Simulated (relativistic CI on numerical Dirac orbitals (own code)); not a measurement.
# Line list: Forbidden lines, Cf XCI

Calculated at this level of theory: Dirac-Coulomb-Breit CI, separate exchange-only KLI orbitals for each configuration, QED by a radiative potential, unscaled Slater integrals (own radial code, finite nucleus).

CI space (outside the closed core 1s2): 2s2 2p4, 2s 2p5, 2p6, 2s2 2p3 3s, 2s2 2p3 3p, 2s2 2p3 3d, 2p5 3s, 2p5 3p, 2p5 3d, 2s 2p4 3s, 2s 2p4 3p, 2s 2p4 3d, 2s2 2p3 4s, 2s2 2p3 4p, 2s2 2p3 4d, 2s2 2p3 4f, 2s2 2p2 3s2, 2s2 2p2 3s 3p, 2s2 2p3 5s, 2s2 2p2 3s 3d, 2s2 2p3 5p, 2s2 2p2 3p2, 2s2 2p3 5d, 2s2 2p3 5f, 2s2 2p3 5g, 2s2 2p2 3p 3d, 2s 2p4 4s, 2s 2p3 3s2, 2s2 2p2 3d2, 2s 2p4 4p, 2s 2p4 4d, 2s 2p4 4f, 2s 2p3 3s 3p, 2s 2p3 3s 3d, 2s 2p3 3p2, 2s 2p3 3p 3d. Levels of other configurations are missing.

| λ vac (Å) | Lower | Upper | Type | A (s⁻¹) | log gf |
| --- | --- | --- | --- | --- | --- |
| 0.5335 | 2s2 2p4 3P_2 [1] | 2s 2p4 3d 3P_0 [129] | E2 | 1.01e+14 | -2.37 |
| 0.5344 | 2s2 2p4 3P_2 [1] | 2s 2p4 3d 3F_4 [128] | E2 | 2.47e+13 | -2.02 |
| 0.5379 | 2s2 2p4 3P_2 [1] | 2s 2p4 3d 3D_1 [126] | E2 | 2.89e+13 | -2.43 |
| 0.5381 | 2s2 2p4 3P_2 [1] | 2s 2p4 3d 3D_2 [125] | E2 | 2.75e+13 | -2.22 |
| 0.5382 | 2s2 2p4 3P_2 [1] | 2s 2p4 3d 3P_0 [124] | E2 | 3.80e+13 | -2.78 |
| 0.5383 | 2s2 2p4 3P_2 [1] | 2s 2p4 3d 3F_3 [123] | E2 | 1.85e+13 | -2.25 |
| 0.5386 | 2s2 2p4 3P_2 [1] | 2s 2p4 3d 3D_1 [121] | E2 | 1.42e+13 | -2.73 |
| 0.5406 | 2s2 2p4 1S_0 [2] | 2s 2p4 3d 3D_2 [122] | E2 | 3.54e+13 | -2.11 |
| 0.5417 | 2s2 2p4 3P_2 [1] | 2s2 2p3 4f 3F_3 [117] | E2 | 3.68e+13 | -1.95 |
| 0.5417 | 2s2 2p4 3P_2 [1] | 2s2 2p3 4f 3F_4 [116] | E2 | 7.18e+13 | -1.55 |
| 0.5421 | 2s2 2p4 3P_2 [1] | 2s 2p4 3d 3F_4 [112] | E2 | 2.13e+13 | -2.07 |
| 0.5422 | 2s2 2p4 3P_2 [1] | 2s 2p4 3d 5D_3 [111] | E2 | 2.32e+13 | -2.14 |
| 0.5422 | 2s2 2p4 3P_2 [1] | 2s 2p4 3d 5D_2 [110] | E2 | 1.48e+13 | -2.49 |
| 0.5438 | 2s2 2p4 1S_0 [2] | 2s2 2p3 4f 1D_2 [119] | E2 | 2.60e+13 | -2.24 |
| 0.5583 | 2s2 2p4 3P_2 [1] | 2s2 2p3 3p 1D_2 [62] | E2 | 4.09e+12 | -3.02 |
| 0.5585 | 2s2 2p4 3P_2 [1] | 2s2 2p3 3p 3P_1 [61] | E2 | 2.69e+12 | -3.42 |
| 0.5597 | 2s2 2p4 1S_0 [2] | 2s2 2p3 3p 3D_2 [63] | E2 | 6.47e+12 | -2.82 |
| 0.5601 | 2s2 2p4 3P_2 [1] | 2s2 2p3 3p 3D_3 [60] | E2 | 4.40e+12 | -2.84 |
| 0.5602 | 2s2 2p4 3P_2 [1] | 2s2 2p3 3p 3F_4 [59] | E2 | 7.90e+12 | -2.48 |
| 0.5602 | 2s2 2p4 3P_2 [1] | 2s2 2p3 3p 1P_1 [58] | E2 | 4.70e+12 | -3.18 |
| 0.5605 | 2s2 2p4 3P_2 [1] | 2s2 2p3 3p 3P_2 [57] | E2 | 2.90e+12 | -3.17 |
| 0.5606 | 2s2 2p4 3P_2 [1] | 2s2 2p3 3p 5P_3 [55] | E2 | 3.34e+12 | -2.96 |
| 0.7204 | 2s2 2p4 1D_2 [4] | 2s2 2p3 3d 3F°_4 [85] | M2 | 1.22e+12 | -3.07 |
| 0.7385 | 2s2 2p4 3P_2 [1] | 2s2 2p3 3p 3P_0 [18] | E2 | 1.51e+13 | -2.91 |
| 0.7387 | 2s2 2p4 3P_1 [3] | 2s2 2p3 3p 1D_2 [62] | E2 | 2.59e+12 | -2.97 |
| 0.7391 | 2s2 2p4 3P_1 [3] | 2s2 2p3 3p 3P_1 [61] | E2 | 4.02e+12 | -3.01 |
| 0.7394 | 2s2 2p4 1D_2 [4] | 2s2 2p3 3p 1D_2 [62] | E2 | 7.37e+12 | -2.52 |
| 0.7398 | 2s2 2p4 1D_2 [4] | 2s2 2p3 3p 3P_1 [61] | E2 | 5.29e+12 | -2.89 |
| 0.7423 | 2s2 2p4 3P_2 [1] | 2s2 2p3 3p 3P_1 [16] | E2 | 5.97e+12 | -2.83 |
| 0.7423 | 2s2 2p4 3P_2 [1] | 2s2 2p3 3p 3D_3 [15] | E2 | 5.96e+12 | -2.46 |
| 0.7426 | 2s2 2p4 1D_2 [4] | 2s2 2p3 3p 3D_3 [60] | E2 | 1.74e+12 | -3.00 |
| 0.7426 | 2s2 2p4 3P_1 [3] | 2s2 2p3 3p 3P_2 [57] | E2 | 2.52e+12 | -2.98 |
| 0.7427 | 2s2 2p4 1D_2 [4] | 2s2 2p3 3p 3F_4 [59] | E2 | 2.96e+12 | -2.66 |
| 0.7428 | 2s2 2p4 3P_1 [3] | 2s2 2p3 3p 5P_3 [55] | E2 | 1.67e+12 | -3.01 |
| 0.7446 | 2s2 2p4 1S_0 [2] | 2s2 2p3 3p 3P_2 [17] | E2 | 3.00e+12 | -2.90 |
| 0.7463 | 2s 2p5 3P°_2 [5] | 2s 2p4 3p 5D°_4 [90] | E2 | 2.60e+12 | -2.71 |
| 0.8144 | 2s2 2p4 3P_1 [3] | 2s2 2p3 3p 3D_1 [37] | E2 | 3.56e+12 | -2.97 |
| 0.8153 | 2s2 2p4 1D_2 [4] | 2s2 2p3 3p 3D_1 [37] | E2 | 3.56e+12 | -2.97 |
| 0.8158 | 2s2 2p4 1D_2 [4] | 2s2 2p3 3p 3P_2 [36] | E2 | 4.78e+12 | -2.62 |
| 0.8191 | 2s2 2p4 3P_2 [1] | 2s2 2p3 3p 3P_1 [14] | E2 | 6.98e+12 | -2.68 |
| 0.8191 | 2s2 2p4 3P_2 [1] | 2s2 2p3 3p 3D_2 [13] | E2 | 9.69e+12 | -2.31 |
| 0.8192 | 2s2 2p4 3P_1 [3] | 2s2 2p3 3p 3F_3 [35] | E2 | 1.37e+12 | -3.01 |
| 0.8198 | 2s2 2p4 3P_1 [3] | 2s2 2p3 3p 3F_2 [34] | E2 | 6.18e+12 | -2.51 |
| 0.8200 | 2s2 2p4 1D_2 [4] | 2s2 2p3 3p 3F_3 [35] | E2 | 8.24e+12 | -2.24 |
| 0.8243 | 2s2 2p4 1S_0 [2] | 2s2 2p3 3p 3D_2 [13] | E2 | 2.68e+12 | -2.86 |

Terms are leading LS components. Brackets give the number of a level in order of energy, since labels repeat. The list gives strong lines, with weight on those to low levels, among the lowest 398 of 1883 levels, so that lines to higher ones, which can be the strongest, are missing. Levels whose partners in the same complex of configurations lie outside the list can be far off, and so can their lines. Rates are taken at the computed energies, electric ones in the length gauge.

At this charge energies of transitions that change n are usually good to better than 1 %, and those within a shell (Δn = 0) to a few per cent.

LS names give the leading component of a level, which can be under half, so a name can repeat, a term be missing and a line seem to break the LS rules.

Cost: the run behind this needed 3.4 s of wall time on one thread (processor not recorded).
